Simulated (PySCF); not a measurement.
Structure problem from calculated spectra and properties.

Formula: C4H12F4S2Sn.

* UV, first state: lowest singlet excitation: 5.75 eV (216 nm, f = 0.310) [TDDFT wB97X-D/def2-SVPD]
* 1H NMR: chemical shifts (computed TMS as zero) by class: 2.65 (12 H) ppm [GIAO PBE0/pcSseg-1 (def2-TZVP on Sn)]
* Polarisability: 129.1 au [wB97X-D/def2-SVPD]
* Triplet: lowest triplet excitation (Tamm–Dancoff): 4.89 eV [TDA wB97X-D/def2-SVPD]
* 13C NMR: chemical shifts (computed TMS as zero) by class: 24.5 (4 C) ppm [GIAO PBE0/pcSseg-1 (def2-TZVP on Sn)]
* Rotational structure: rotational constants A, B, C: 0.887, 0.462, 0.451 GHz [PBE0-D3(BJ)/def2-SVP]
* NMR, other nuclei: isotropic shieldings of nuclei other than C and H, by class: 286 (2 F), 348 (2 F), 521 (2 S) ppm [GIAO PBE0/pcSseg-1 (def2-TZVP on Sn)]
* Dipole: 5.04 D [wB97X-D/def2-SVPD]

Gas-phase values; electronic properties from PySCF, density fitting. Levels stand in brackets. Geometry: PBE0-D3(BJ)/def2-SVP; no solvent, vibrations or thermal averaging. Atoms past krypton carry effective core potentials; spin–orbit coupling is left out. Each NMR value is the plain mean over a class of atoms that symmetry, rotation or inversion makes alike.

Question: Give a SMILES that accounts for the data.

Answer: 4 carbons fall into 1 class: carbon bonded to S and 3 H (24.5 ppm, 4 C). All hydrogens form one class (2.65 ppm): hydrogen on carbon. The other shieldings belong to: 286 ppm, fluorine bonded to Sn; 348 ppm, fluorine bonded to Sn; 521 ppm, sulfur bonded to 2 C and Sn. The optimised geometry has point group C2v and is an asymmetric top. Structure: `C[S](C)->[Sn]([F])([F])([F])([F])<-[S](C)C` (cis-Sn(SMe2)2F4). The assignments are read from this structure; whether some other isomer fits the data as well wasn't checked.

Wall time of the runs with 23 atoms in the input: PBE0/pcSseg-1 Sn:def2-TZVP NMR shielding, 54 s; TDDFT wB97X-D/def2-SVPD, 1.9 min; PBE0-D3(BJ)/def2-SVP geometry optimisation, 4.3 min. They ran on 2 threads of Intel Xeon 6975P-C. This isn't a like-for-like benchmark. The hosts were shared with other jobs, which can slow a run.
